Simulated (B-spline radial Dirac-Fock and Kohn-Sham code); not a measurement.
How the levels of seaborgium move as electrons are removed

Method: multi-electron Dirac-Fock with separately optimised hole states, Breit and Lamb-shift corrections added in first order. Computed with a radial B-spline solver. Each ion is free and in its tabulated ground configuration. The model has no electron correlation.

Reference: Sg⁶²⁺, [Kr] 4d8, with 2s 36402.7 eV, 2p1/2 35373.2 eV, 3p1/2 11755.4 eV, 4p1/2 5344.7 eV, 4p3/2 4708.5 eV, Kα1 (K-L3) 140832.5 eV, Kβ1 (K-M3) 158514.4 eV, Lℓ (L3-M1) 15279.2 eV. Shifts from it, in eV (a dash: the subshell is empty, belongs to an open shell averaged over j, or its hole state is left out as unreliable):

| ion | configuration | 2s | 2p1/2 | 3p1/2 | 4p1/2 | 4p3/2 | Kα1 | Kβ1 | Lℓ |
| --- | --- | --- | --- | --- | --- | --- | --- | --- | --- |
| Sg⁶³⁺ | [Kr] 4d7 | +125.2 | +126.2 | +113.6 | +90.1 | +85.2 | +2.55 | +16.99 | +12.27 |
| Sg⁶⁴⁺ | [Kr] 4d6 | +251.5 | +253.6 | +228.1 | +180.7 | +171.0 | +5.18 | +34.36 | +24.81 |
| Sg⁶⁵⁺ | [Kr] 4d5 | +379.0 | +382.2 | +343.6 | +272.0 | +257.4 | +7.90 | +52.12 | +37.60 |
| Sg⁶⁶⁺ | [Kr] 4d4 | +507.6 | +512.1 | +460.0 | +363.8 | +344.3 | +10.71 | +70.27 | +50.66 |
| Sg⁶⁷⁺ | [Kr] 4d3 | +637.5 | +643.1 | +577.3 | +456.2 | +431.8 | +13.60 | +88.80 | +63.98 |

Over this range L1 (2s) moves by +637.5 eV and Kα1 by +13.6 eV: a line is a difference of two levels that shift in the same direction.
